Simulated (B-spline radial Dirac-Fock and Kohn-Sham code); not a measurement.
## Core-hole lifetimes of Am⁺

System: americium as Am⁺ in the configuration [Rn] 5f7 6d1 (not the ground configuration).

Model: a relativistic independent-particle model: LDA orbitals of the hole state, radiative multipoles to third order, Auger rates from the Coulomb interaction with a continuum orbital, Dirac-Fock energies. Program: a B-spline atomic structure program.

Partial widths are in eV. Coster-Kronig decay leaves a hole in the same principal shell; its rates are the weakest part of the model, often 1.5 to 2.5 times too large and more for N holes. Holes without an open Auger channel, or with an unreliable SCF state, are not listed.

```csv
hole,radiative,Auger,Coster-Kronig,total,fluorescence yield,lifetime (fs)
K (1s),103,2.17,0,105,0.979,0.00624
L1 (2s),2.90,2.29,11.5,16.7,0.173,0.0394
L2 (2p1/2),4.97,3.13,2.54,10.6,0.467,0.0618
L3 (2p3/2),4.16,4.75,0,8.91,0.467,0.0739
M1 (3s),0.141,1.72,18.0,19.9,0.00708,0.0331
M2 (3p1/2),0.152,1.82,13.3,15.3,0.00992,0.0431
M3 (3p3/2),0.170,2.61,8.54,11.3,0.0150,0.0582
M4 (3d3/2),0.225,3.58,0.339,4.15,0.0543,0.159
M5 (3d5/2),0.207,3.85,0,4.05,0.0511,0.162
N1 (4s),0.00860,0.491,14.5,15.0,0.000573,0.0438
N2 (4p1/2),0.0106,0.531,12.3,12.8,0.000825,0.0513
N3 (4p3/2),0.00738,0.602,9.59,10.2,0.000724,0.0646
N4 (4d3/2),0.00504,0.729,5.84,6.57,0.000768,0.100
N5 (4d5/2),0.00388,0.833,5.38,6.22,0.000624,0.106
N6 (4f5/2),0.000165,0.446,0,0.446,0.000369,1.47
N7 (4f7/2),0.000148,0.508,0,0.509,0.000291,1.29
```

Values without a named source are computed, but for edge energies of neutral atoms, which are taken from tables.
